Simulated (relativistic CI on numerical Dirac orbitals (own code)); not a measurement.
Line list: Forbidden lines, Hs⁴⁶⁺

Computed by Dirac-Coulomb-Breit CI, KLI orbitals optimised for each configuration, QED by a radiative potential, unscaled Slater integrals (own radial code, finite nucleus).

CI space (outside the closed core [Kr]): 4d10 4f14 5s2, 4d10 4f14 5s 5p, 4d10 4f14 5s 5d, 4d10 4f14 5s 5f, 4d10 4f14 5s 5g, 4d10 4f14 5p 5d, 4d10 4f13 5s2 5p, 4d10 4f14 5s 6s, 4d10 4f13 5s2 5d, 4d10 4f14 5p 5g, 4d10 4f14 5d 5f, 4d10 4f14 5s 6p, 4d10 4f13 5s2 5f, 4d10 4f14 5s 6d, 4d9 4f14 5s2 5p, 4d10 4f13 5s2 6s, 4d10 4f14 5p2, 4d10 4f13 5p3, 4d10 4f14 5d2, 4d10 4f13 5p 5d2, 4d10 4f14 5f2, 4d10 4f13 5p 5f2, 4d10 4f14 5p 5f, 4d10 4f13 5p2 5f, 4d10 4f14 5g2, 4d10 4f13 5p 5g2, 4d10 4f14 5d 5g, 4d10 4f13 5p 5d 5g. Double excitations out of closed p, d and f shells are left out; levels of such configurations are missing from the list, as are those of other unlisted configurations, and high levels can miss mixing partners. These lack a partner that the ground configuration has and come out too high: 4d10 4f13 5s2 5d, 4d9 4f14 5s2 5p, 4d10 4f13 5s2 6s, 4d10 4f13 5s2 5f.

```csv
λ vac (Å),Lower,Upper,Type,A (s⁻¹),E lower (10³ cm⁻¹),E upper (10³ cm⁻¹)
17.860,4d10 4f14 5p2 3P_0 [4],4d10 4f13 5p3 3F_2 [81],E2,1.69e+08,1689.1,7288.1
17.871,4d10 4f14 5p2 3P_1 [7],4d10 4f13 5p3 3G_3 [153],E2,4.18e+07,3382.1,8977.8
17.876,4d10 4f14 5p2 3P_1 [7],4d10 4f13 5p3 5F_1 [152],E2,1.32e+08,3382.1,8976.2
17.929,4d10 4f14 5p2 1D_2 [8],4d10 4f13 5p3 5F_2 [151],E2,1.80e+07,3394.8,8972.3
18.021,4d10 4f14 5s2 1S_0 [1],4d10 4f13 5s2 5p 3F_2 [29],E2,1.42e+08,0.0,5549.2
18.360,4d10 4f14 5p2 3P_1 [7],4d10 4f13 5p3 3D_3 [149],E2,3.61e+07,3382.1,8828.6
18.525,4d10 4f14 5p2 3P_1 [7],4d10 4f13 5p3 1D_2 [141],E2,1.35e+08,3382.1,8780.3
18.547,4d10 4f14 5p2 3P_1 [7],4d10 4f13 5p3 1P_1 [139],E2,1.61e+08,3382.1,8773.7
18.569,4d10 4f14 5p2 1D_2 [8],4d10 4f13 5p3 1D_2 [141],E2,3.34e+08,3394.8,8780.3
18.576,4d10 4f14 5p2 1D_2 [8],4d10 4f13 5p3 1F_3 [140],E2,5.39e+08,3394.8,8778.2
18.591,4d10 4f14 5p2 1D_2 [8],4d10 4f13 5p3 1P_1 [139],E2,1.47e+08,3394.8,8773.7
18.607,4d10 4f14 5p2 1D_2 [8],4d10 4f13 5p3 3F_4 [136],E2,5.01e+08,3394.8,8769.0
18.650,4d10 4f14 5p2 3P_1 [7],4d10 4f13 5p3 3F_2 [134],E2,3.43e+08,3382.1,8743.9
18.657,4d10 4f14 5p2 3P_1 [7],4d10 4f13 5p3 3F_3 [133],E2,5.46e+08,3382.1,8741.9
18.695,4d10 4f14 5p2 1D_2 [8],4d10 4f13 5p3 3F_2 [134],E2,3.46e+07,3394.8,8743.9
18.736,4d10 4f14 5p2 1D_2 [8],4d10 4f13 5p3 3F_4 [130],E2,8.24e+07,3394.8,8732.2
18.738,4d10 4f14 5p2 3P_0 [4],4d10 4f13 5p3 3D_2 [64],E2,6.08e+08,1689.1,7025.8
18.899,4d10 4f14 5s2 1S_0 [1],4d10 4f13 5s2 5p 1D_2 [24],E2,5.79e+08,0.0,5291.4
25.524,4d10 4f14 5p2 3P_1 [7],4d10 4f13 5p3 3F_3 [82],E2,3.67e+07,3382.1,7300.0
25.602,4d10 4f14 5p2 3P_1 [7],4d10 4f13 5p3 3F_2 [81],E2,5.98e+07,3382.1,7288.1
25.607,4d10 4f14 5p2 1D_2 [8],4d10 4f13 5p3 3F_3 [82],E2,4.74e+07,3394.8,7300.0
25.685,4d10 4f14 5p2 1D_2 [8],4d10 4f13 5p3 3F_2 [81],E2,2.24e+07,3394.8,7288.1
25.758,4d10 4f14 5p2 1D_2 [8],4d10 4f13 5p3 3G_4 [80],E2,8.89e+07,3394.8,7277.0
25.810,4d10 4f14 5p2 3P_1 [7],4d10 4f13 5p3 3D_1 [78],E2,7.05e+07,3382.1,7256.6
56.045,4d10 4f13 5s2 5p 3D_3 [9],4d10 4f13 5s2 5p 3F_4 [26],E2,1.05e+07,3534.6,5318.9
56.045,4d10 4f13 5s2 5p 3D_3 [9],4d10 4f13 5s2 5p 3F_4 [26],M1,1.77e+07,3534.6,5318.9
56.100,4d10 4f13 5s2 5p 3G_3 [11],4d10 4f13 5s2 5p 3F_3 [30],E2,1.43e+07,3778.5,5561.1
56.100,4d10 4f13 5s2 5p 3G_3 [11],4d10 4f13 5s2 5p 3F_3 [30],M1,2.37e+07,3778.5,5561.1
56.205,4d10 4f13 5s2 5p 3G_4 [10],4d10 4f13 5s2 5p 3F_4 [26],E2,1.30e+07,3539.7,5318.9
56.205,4d10 4f13 5s2 5p 3G_4 [10],4d10 4f13 5s2 5p 3F_4 [26],M1,2.47e+07,3539.7,5318.9
56.507,4d10 4f13 5s2 5p 3D_3 [9],4d10 4f13 5s2 5p 1F_3 [25],M1,3.16e+07,3534.6,5304.3
56.512,4d10 4f13 5s2 5p 3F_2 [12],4d10 4f13 5s2 5p 3F_3 [30],M1,1.78e+07,3791.5,5561.1
56.670,4d10 4f13 5s2 5p 3G_4 [10],4d10 4f13 5s2 5p 1F_3 [25],E2,1.74e+07,3539.7,5304.3
56.863,4d10 4f13 5s2 5p 3G_3 [11],4d10 4f13 5s2 5p 3G_4 [28],M1,4.20e+07,3778.5,5537.1
56.895,4d10 4f13 5s2 5p 3F_2 [12],4d10 4f13 5s2 5p 3F_2 [29],M1,3.10e+07,3791.5,5549.2
56.924,4d10 4f13 5s2 5p 3D_3 [9],4d10 4f13 5s2 5p 1D_2 [24],M1,4.17e+07,3534.6,5291.4
57.089,4d10 4f13 5s2 5p 3G_4 [10],4d10 4f13 5s2 5p 1D_2 [24],E2,2.02e+07,3539.7,5291.4
57.118,4d10 4f14 5s 5p 3P°_0 [2],4d10 4f14 5s 5p 3P°_2 [5],E2,9.58e+06,752.0,2502.8
57.130,4d10 4f13 5s2 5p 3D_3 [9],4d10 4f13 5s2 5p 3G_5 [23],E2,1.57e+07,3534.6,5285.0
57.287,4d10 4f13 5s2 5p 3F_2 [12],4d10 4f13 5s2 5p 3G_4 [28],E2,1.40e+07,3791.5,5537.1
57.297,4d10 4f13 5s2 5p 3G_4 [10],4d10 4f13 5s2 5p 3G_5 [23],M1,4.15e+07,3539.7,5285.0
57.961,4d10 4f13 5s2 5p 3F_2 [12],4d10 4f13 5s2 5p 3D_1 [27],M1,3.94e+07,3791.5,5516.8
58.456,4d10 4f13 5p3 3G_5 [63],4d10 4f13 5p3 5F_5 [129],M1,5.45e+07,7019.2,8729.9
59.122,4d10 4f14 5s 5p 3P°_1 [3],4d10 4f14 5s 5p 3P°_2 [5],E2,1.30e+07,811.4,2502.8
59.122,4d10 4f14 5s 5p 3P°_1 [3],4d10 4f14 5s 5p 3P°_2 [5],M1,4.00e+07,811.4,2502.8
```

Terms are leading LS components. Brackets give the number of a level in order of energy, since labels repeat. The list gives strong lines, with weight on those to low levels, among the lowest 400 of 4541 levels, so that lines to higher ones, which can be the strongest, are missing. Levels whose partners in the same complex of configurations lie outside the list can be far off, and so can their lines. Rates are taken at the computed energies, electric ones in the length gauge.

At this charge energies of transitions that change n are usually good to better than 1 %, and those within a shell (Δn = 0) to a few per cent.

Q: From the table, what is the radiative lifetime of 4d10 4f13 5s2 5p 3F_4?

A: The listed rates from this level add up to about 6.60e+07 s⁻¹, 100 % of its decay; with all channels τ = 1.52e-08 s.

LS names give the leading component of a level, which can be under half, so a name can repeat, a term be missing and a line seem to break the LS rules.

Timing: the run behind this took 4.5 s on one thread of AMD EPYC 9R45 (Zen 5). The host was shared with other jobs, which can slow a run.
